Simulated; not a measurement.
Input (wB97X-V/def2-TZVP):

Input:
```yaml
crystal:
  periodic: [false, false, false]
  atoms:
    - {symbol: Zn, position_ang: [-0.35662410, -0.64163584, -0.28468032]}
    - {symbol: S, position_ang: [0.57711211, 1.17392582, 0.45907469]}
    - {symbol: H, position_ang: [1.46492907, 0.46626226, 1.19521433]}
basis:
  gaussian:
    orbitals: def2-TZVP
hamiltonian:
  xc: {name: wB97X-V}
total_charge: 1
relax: {f_tol: 0.003, max_steps: 100}
```

End of the output:

```
relax step   5: F+E_penalty+E_count = -59257.26768465 eV  Δ(F+E_penalty+E_count) = -6.289e-6 eV  max|allowed force component| = 7.673e-4 eV/Å  Δτ_max = 0.0013 Å  (26 SCF iters, accepted)
integrals: 0.04 GiB planned
812 factors; their error is unknown
integrals: 0.08 GiB planned
159 factors; integrals over basis functions are off by at most 1.3e-5 eV
mean field: 0.36 GiB planned
mean field evaluation 64: about -59257.2677 eV, gradient 4.1e-5 eV
mean field -59257.26768465 eV, -2177.6644213923 hartree, gradient 4.7e-5 eV, S^2 0.000000; 1 other end points of the search recorded, 0 dependent functions left out
the calculation of the forces begins
reference -59257.26768280 eV, -2177.6644213241 hartree; 23, 23 occupied and 68, 68 virtual orbitals, 812 factors
Total energy: -59257.26768280 eV, -2177.6644213241 hartree
Atom 0 at    -0.342694    -0.625492    -0.273454 Å, force    -0.000077    -0.000037    -0.000063 eV/Å
Atom 1 at     0.571146     1.163226     0.454312 Å, force    -0.000690     0.000528    -0.000572 eV/Å
Atom 2 at     1.456965     0.460818     1.188751 Å, force     0.000767    -0.000491     0.000635 eV/Å
Dipole moment:    -0.271674    -0.811105    -0.213032 e Å
```
